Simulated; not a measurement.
Results of a calculation; reference values are marked as such.
Ba, 56 electrons, occupied as [Kr] 4d10 5s2 5p5 6s2 6p1 (not the ground configuration). Code: a radial shooting solver on a logarithmic mesh with Libxc functionals. Model: Dirac Kohn-Sham, PBEsol, spin-unpolarised, spherical densities, point nucleus; open shells fill j = l - 1/2 first.

Normalised radial functions P(r) = r R(r) (large component), r in bohr:

r	5p1/2	5p3/2	6p3/2
0.00315	0.0073	0.0036	0.0011
0.003697	0.0092	0.0048	0.0015
0.004339	0.0115	0.0065	0.0020
0.005051	0.0144	0.0085	0.0027
0.005927	0.0181	0.0114	0.0035
0.0069	0.0227	0.0149	0.0046
0.008097	0.0286	0.0197	0.0061
0.009502	0.0361	0.0259	0.0081
0.01106	0.0449	0.0334	0.0104
0.01298	0.0561	0.0432	0.0134
0.01523	0.0697	0.0554	0.0172
0.01774	0.0849	0.0694	0.0216
0.02081	0.1033	0.0867	0.0269
0.02442	0.1239	0.1066	0.0331
0.02843	0.1446	0.1274	0.0396
0.03337	0.1662	0.1500	0.0466
0.03916	0.1854	0.1714	0.0532
0.04558	0.1982	0.1878	0.0583
0.05349	0.2020	0.1971	0.0612
0.06277	0.1912	0.1933	0.0600
0.07308	0.1629	0.1730	0.0537
0.08576	0.1110	0.1301	0.0403
0.1006	0.0363	0.0636	0.0196
0.1172	-0.0513	-0.0186	-0.0060
0.1375	-0.1500	-0.1160	-0.0362
0.1601	-0.2335	-0.2040	-0.0635
0.1878	-0.2886	-0.2706	-0.0840
0.2204	-0.2875	-0.2871	-0.0888
0.2566	-0.2208	-0.2401	-0.0738
0.3011	-0.0827	-0.1211	-0.0363
0.3534	0.1020	0.0520	0.0178
0.4114	0.2799	0.2305	0.0731
0.4828	0.4152	0.3809	0.1187
0.5665	0.4457	0.4394	0.1344
0.6595	0.3518	0.3780	0.1115
0.774	0.1326	0.1904	0.0485
0.9083	-0.1637	-0.0863	-0.0409
1.057	-0.4541	-0.3737	-0.1291
1.241	-0.7027	-0.6360	-0.2002
1.456	-0.8437	-0.8033	-0.2268
1.695	-0.8598	-0.8485	-0.1987
1.989	-0.7662	-0.7818	-0.1130
2.334	-0.6002	-0.6326	0.0161
2.718	-0.4236	-0.4610	0.1570
3.189	-0.2599	-0.2934	0.2999
3.713	-0.1450	-0.1701	0.4091
4.357	-0.0681	-0.0836	0.4765
5.113	-0.0271	-0.0350	0.4847
5.952	-0.0095	-0.0129	0.4391
6.985	-0.0025	-0.0037	0.3514
8.197	-0.0005	-0.0008	0.2508
9.543	-0.0001	-0.0002	0.1644
11.2	0.0000	0.0000	0.0938
13.14	0.0000	0.0000	0.0465
15.3	0.0000	0.0000	0.0207
17.95	0.0000	0.0000	0.0075

5p1/2: eigenvalue -24.556 eV, 3 radial nodes at r = 0.107, 0.324, 0.834 bohr, <r> = 1.81 bohr, 90 % of the charge inside 2.64 bohr. 5p3/2: eigenvalue -22.317 eV, 3 radial nodes at r = 0.113, 0.338, 0.867 bohr, <r> = 1.89 bohr, 90 % of the charge inside 2.75 bohr. 6p3/2 (empty): eigenvalue -2.020 eV, 4 radial nodes at r = 0.113, 0.336, 0.847, 2.29 bohr, <r> = 5.56 bohr, 90 % of the charge inside 8.15 bohr.

Timing: the run behind this took 0.12 s (wall time) on one thread (processor not recorded).
